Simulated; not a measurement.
The numbers below are computed, except where a source is named.
Ga III, 29 electrons, occupied as [Ar] 3d9.5 4s1 4d0.5 (fractional occupations, a model configuration). Level of theory: scalar-relativistic Kohn-Sham, PBE, spin-polarised, spherical densities, point nucleus; open shells are filled with parallel spins first (a radial shooting solver on a logarithmic mesh with Libxc functionals).

Radial electron density D(r) = 4 pi r^2 rho(r):

| r (bohr) | D(r) (e/bohr) | spin D(r) |
|---|---|---|
| 0.001614 | 0.7160 | 0.000477 |
| 0.001864 | 0.9332 | 0.000621 |
| 0.002153 | 1.213 | 0.000807 |
| 0.002466 | 1.551 | 0.00103 |
| 0.002848 | 2.005 | 0.00133 |
| 0.00329 | 2.583 | 0.00171 |
| 0.003799 | 3.313 | 0.00219 |
| 0.004352 | 4.172 | 0.00276 |
| 0.005027 | 5.296 | 0.00349 |
| 0.005805 | 6.681 | 0.00439 |
| 0.006704 | 8.365 | 0.00547 |
| 0.007681 | 10.26 | 0.00668 |
| 0.008871 | 12.62 | 0.00815 |
| 0.01024 | 15.35 | 0.00982 |
| 0.01183 | 18.42 | 0.0116 |
| 0.01355 | 21.59 | 0.0134 |
| 0.01565 | 25.12 | 0.0152 |
| 0.01808 | 28.66 | 0.0168 |
| 0.02088 | 31.99 | 0.0179 |
| 0.02392 | 34.69 | 0.0182 |
| 0.02763 | 36.80 | 0.0175 |
| 0.0319 | 37.89 | 0.0155 |
| 0.03685 | 37.81 | 0.0122 |
| 0.04255 | 36.62 | 0.00789 |
| 0.04875 | 34.76 | 0.00364 |
| 0.0563 | 32.56 | 0.000210 |
| 0.06502 | 30.90 | -0.000326 |
| 0.07509 | 30.53 | 0.00405 |
| 0.08603 | 31.83 | 0.0142 |
| 0.09936 | 34.87 | 0.0316 |
| 0.1147 | 38.86 | 0.0548 |
| 0.1325 | 42.41 | 0.0809 |
| 0.1518 | 43.93 | 0.106 |
| 0.1753 | 42.52 | 0.132 |
| 0.2025 | 37.97 | 0.164 |
| 0.2339 | 31.54 | 0.213 |
| 0.2679 | 25.69 | 0.288 |
| 0.3094 | 21.77 | 0.404 |
| 0.3574 | 21.14 | 0.546 |
| 0.4127 | 23.09 | 0.679 |
| 0.4728 | 25.50 | 0.753 |
| 0.5461 | 26.58 | 0.744 |
| 0.6306 | 25.04 | 0.650 |
| 0.7283 | 21.09 | 0.518 |
| 0.8411 | 15.95 | 0.418 |
| 0.9637 | 11.21 | 0.399 |
| 1.113 | 7.162 | 0.468 |
| 1.285 | 4.383 | 0.591 |
| 1.484 | 2.680 | 0.701 |
| 1.701 | 1.738 | 0.744 |
| 1.964 | 1.141 | 0.702 |
| 2.268 | 0.7606 | 0.588 |
| 2.62 | 0.5040 | 0.445 |
| 3.001 | 0.3414 | 0.324 |
| 3.466 | 0.2298 | 0.226 |
| 4.003 | 0.1563 | 0.156 |
| 4.623 | 0.1021 | 0.102 |
| 5.296 | 0.06204 | 0.0620 |
| 6.116 | 0.03127 | 0.0313 |
| 7.064 | 0.01268 | 0.0127 |
| 8.158 | 0.003919 | 0.00392 |
| 9.346 | 0.0009650 | 0.000965 |
| 10.79 | 0.0001543 | 0.000154 |

D(r) has 3 maxima, at r = 0.0340, 0.153, 0.542 bohr, and minima at 0.0721, 0.341 bohr, inside which lie 2.09, 10.91 electrons.

Timing: the run behind this needed 0.24 s on one thread (processor not recorded).
